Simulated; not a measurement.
A made-up structure of CH₄AlBS, closed shell:

Al1  (-0.407, 1.809, -0.919)
B2  (0.259, 0.026, -0.139)
C3  (0.759, -1.182, 0.367)
S4  (0.063, -2.371, 1.428)
H5  (0.545, 2.637, -1.879)
H6  (-1.861, 2.321, -0.544)
H7  (1.768, -1.462, 0.061)
H8  (-0.140, 1.583, 0.560)
(Å)

It is relaxed with PBE-D4/def2-SVP and then PBE0-D4/def2-TZVP. Atoms count as bonded within 1.22 times the sum of their covalent radii (H–H: 0.88 Å). The end point is not checked to be a true minimum.

Problem. Does its bonding change? (Judge from chemistry; the calculation decides.)

Solution. The calculation gives: Yes. Formed: Al1–C3, Al1–S4, B2–S4, B2–H8; broken: Al1–B2, Al1–H8.

Where it ends: The first stage lowers the energy by 4.03 eV in 49 steps. It ends as CH₄AlBS ([BH]1[CH]2[AlH2][S]12):
Al1  (-0.722, 0.953, -1.052)
B2  (1.143, 0.361, 0.951)
C3  (0.638, -0.265, -0.285)
S4  (-0.640, 0.105, 1.196)
H5  (-0.361, 2.493, -1.085)
H6  (-1.903, 0.289, -1.868)
H7  (0.785, -1.312, -0.536)
H8  (2.045, 0.737, 1.614)
(Å)

Labels in which every atom is bracketed show which atoms are joined, not bond orders.

For scale, one of the runs: PBE0-D4/def2-TZVP relaxation, 160 basis functions, launched by `dft run in.yaml --threads 2 --pin off --events-out ev --progress --plain --max-ram 4352MiB`. The run took about 31 s on 2 CPU threads of an Arm Neoverse V1 (shared host).
